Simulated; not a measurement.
Molecular dynamics of CH3OSe, charge +1

Input:

```yaml
crystal:
  periodic: [false, false, false]
  atoms:
    - { symbol: O, position_ang: [-0.32457, 0.016249, -0.721895] }
    - { symbol: C, position_ang: [0.065082, 0.075476, 0.687817] }
    - { symbol: Se, position_ang: [1.719417, 0.512755, 1.1081] }
    - { symbol: H, position_ang: [-1.032213, -0.579646, -0.991001] }
    - { symbol: H, position_ang: [0.382409, 0.107261, -1.372287] }
    - { symbol: H, position_ang: [-0.810134, -0.132095, 1.289265] }
total_charge: 1
magnetization:
  spin_polarized: true
basis:
  gaussian: { orbitals: def2-SVP }
hamiltonian:
  xc: hf
md:
  timestep: 0.5
  n_steps: 117
  ensemble: nvt_langevin
  temperature: 700.0
  initial_velocities: maxwell_boltzmann
  seed: 824947
  friction: 0.001
  temperature_schedule:
    - { n_steps: 28, end_temperature: 700.0 }
    - { n_steps: 88, end_temperature: 2100.0 }
```

Run as:

```bash
$ dft run input.yaml --threads 1 --pin off --max-ram 2048MiB --backend cpu --events-out ev --progress --plain --runs-dir out
```

It starts from a relaxed structure.

Output, in part (one step line in 4, the closing report, with atoms numbered from 0):

```
md step     0: t =     0.00 fs  T =   583.3 K (target 700.0 K)  F+E_penalty+E_count = -68398.41711967 eV  E_kin = 0.452410 eV  (199 SCF iters)
md step     4: t =     2.00 fs  T =   323.1 K (target 700.0 K)  F+E_penalty+E_count = -68398.19394636 eV  E_kin = 0.250570 eV  (37 SCF iters)
md step     8: t =     4.00 fs  T =   453.4 K (target 700.0 K)  F+E_penalty+E_count = -68398.29337113 eV  E_kin = 0.351662 eV  (35 SCF iters)
md step    12: t =     6.00 fs  T =   332.8 K (target 700.0 K)  F+E_penalty+E_count = -68398.18666162 eV  E_kin = 0.258071 eV  (36 SCF iters)
md step    16: t =     8.00 fs  T =   391.2 K (target 700.0 K)  F+E_penalty+E_count = -68398.23304146 eV  E_kin = 0.303381 eV  (35 SCF iters)
md step    20: t =    10.00 fs  T =   340.2 K (target 700.0 K)  F+E_penalty+E_count = -68398.18560378 eV  E_kin = 0.263876 eV  (35 SCF iters)
md step    24: t =    12.00 fs  T =   349.6 K (target 700.0 K)  F+E_penalty+E_count = -68398.20028171 eV  E_kin = 0.271116 eV  (36 SCF iters)
md step    28: t =    14.00 fs  T =   336.8 K (target 700.0 K)  F+E_penalty+E_count = -68398.18803444 eV  E_kin = 0.261173 eV  (35 SCF iters)
md step    32: t =    16.00 fs  T =   403.5 K (target 755.7 K)  F+E_penalty+E_count = -68398.20984415 eV  E_kin = 0.312909 eV  (36 SCF iters)
md step    36: t =    18.00 fs  T =   338.5 K (target 819.3 K)  F+E_penalty+E_count = -68398.15701402 eV  E_kin = 0.262538 eV  (51 SCF iters)
md step    40: t =    20.00 fs  T =   332.3 K (target 883.0 K)  F+E_penalty+E_count = -68398.13574973 eV  E_kin = 0.257744 eV  (35 SCF iters)
md step    44: t =    22.00 fs  T =   297.1 K (target 946.6 K)  F+E_penalty+E_count = -68398.10842964 eV  E_kin = 0.230386 eV  (33 SCF iters)
md step    48: t =    24.00 fs  T =   207.9 K (target 1010.2 K)  F+E_penalty+E_count = -68398.03712614 eV  E_kin = 0.161214 eV  (36 SCF iters)
md step    52: t =    26.00 fs  T =   370.1 K (target 1073.9 K)  F+E_penalty+E_count = -68398.16013003 eV  E_kin = 0.287010 eV  (34 SCF iters)
md step    56: t =    28.00 fs  T =   251.9 K (target 1137.5 K)  F+E_penalty+E_count = -68398.07450075 eV  E_kin = 0.195375 eV  (37 SCF iters)
md step    60: t =    30.00 fs  T =   472.5 K (target 1201.1 K)  F+E_penalty+E_count = -68398.22040853 eV  E_kin = 0.366464 eV  (35 SCF iters)
md step    64: t =    32.00 fs  T =   232.6 K (target 1264.8 K)  F+E_penalty+E_count = -68398.02405874 eV  E_kin = 0.180365 eV  (38 SCF iters)
md step    68: t =    34.00 fs  T =   515.2 K (target 1328.4 K)  F+E_penalty+E_count = -68398.26648365 eV  E_kin = 0.399544 eV  (34 SCF iters)
md step    72: t =    36.00 fs  T =   219.4 K (target 1392.0 K)  F+E_penalty+E_count = -68398.05980071 eV  E_kin = 0.170135 eV  (37 SCF iters)
md step    76: t =    38.00 fs  T =   433.8 K (target 1455.7 K)  F+E_penalty+E_count = -68398.23661747 eV  E_kin = 0.336406 eV  (34 SCF iters)
md step    80: t =    40.00 fs  T =   329.5 K (target 1519.3 K)  F+E_penalty+E_count = -68398.11657249 eV  E_kin = 0.255577 eV  (35 SCF iters)
md step    84: t =    42.00 fs  T =   532.5 K (target 1583.0 K)  F+E_penalty+E_count = -68398.25955536 eV  E_kin = 0.412992 eV  (32 SCF iters)
md step    88: t =    44.00 fs  T =   413.9 K (target 1646.6 K)  F+E_penalty+E_count = -68398.13625132 eV  E_kin = 0.321036 eV  (36 SCF iters)
md step    92: t =    46.00 fs  T =   621.8 K (target 1710.2 K)  F+E_penalty+E_count = -68398.29129117 eV  E_kin = 0.482230 eV  (33 SCF iters)
md step    96: t =    48.00 fs  T =   471.2 K (target 1773.9 K)  F+E_penalty+E_count = -68398.14118044 eV  E_kin = 0.365472 eV  (35 SCF iters)
md step   100: t =    50.00 fs  T =   710.5 K (target 1837.5 K)  F+E_penalty+E_count = -68398.30070916 eV  E_kin = 0.551020 eV  (34 SCF iters)
md step   104: t =    52.00 fs  T =   469.0 K (target 1901.1 K)  F+E_penalty+E_count = -68398.08308236 eV  E_kin = 0.363735 eV  (35 SCF iters)
md step   108: t =    54.00 fs  T =   644.4 K (target 1964.8 K)  F+E_penalty+E_count = -68398.21112400 eV  E_kin = 0.499797 eV  (37 SCF iters)
md step   112: t =    56.00 fs  T =   532.0 K (target 2028.4 K)  F+E_penalty+E_count = -68398.12667076 eV  E_kin = 0.412573 eV  (54 SCF iters)
md step   116: t =    58.00 fs  T =   568.8 K (target 2092.0 K)  F+E_penalty+E_count = -68398.13776081 eV  E_kin = 0.441138 eV  (66 SCF iters)
md step   117: t =    58.50 fs  T =   727.8 K (target 2100.0 K)  F+E_penalty+E_count = -68398.24363614 eV  E_kin = 0.564424 eV  (139 SCF iters)
Total energy: -68398.24363614 eV, -2513.5890916334 hartree
Atom 0 at    -0.294457     0.402888    -0.868743 Å, force     3.467750     0.759384     0.425265 eV/Å
Atom 1 at     0.136652     0.250546     0.553904 Å, force    -0.506121    -0.069324    -0.529343 eV/Å
Atom 2 at     1.737392     0.439995     1.182877 Å, force     0.866758     0.223851    -0.328664 eV/Å
Atom 3 at    -1.077916    -0.023019    -1.128035 Å, force    -1.778952    -0.964155    -0.537104 eV/Å
Atom 4 at     0.433941     0.298653    -1.523550 Å, force    -0.861686     0.244825     0.540675 eV/Å
Atom 5 at    -0.721722    -0.005475     1.108509 Å, force    -1.187748    -0.194580     0.429171 eV/Å
Dipole moment:    -1.053281    -0.300397    -1.106057 e Å
```

All steps were run. The schedule's set-point averaged 1654 K over the second half and the system 475 K, so it lags behind the ramp. A run of 0.059 ps of so small a system gives no equilibrium averages. Limits of this set-up: the dipole of an ion depends on the origin.

The same pairs are bonded in the first frame and the last. Pairs count as bonded within 1.25 times the sum of covalent radii (0.12 Å more for H–H).

Last frame:

```xyz
6
Properties=species:S:1:pos:R:3
O -0.294 0.403 -0.869
C 0.137 0.251 0.554
Se 1.737 0.440 1.183
H -1.078 -0.023 -1.128
H 0.434 0.299 -1.524
H -0.722 -0.005 1.109
```

Time of the run: 9.5 min on 1 CPU thread of a shared host.
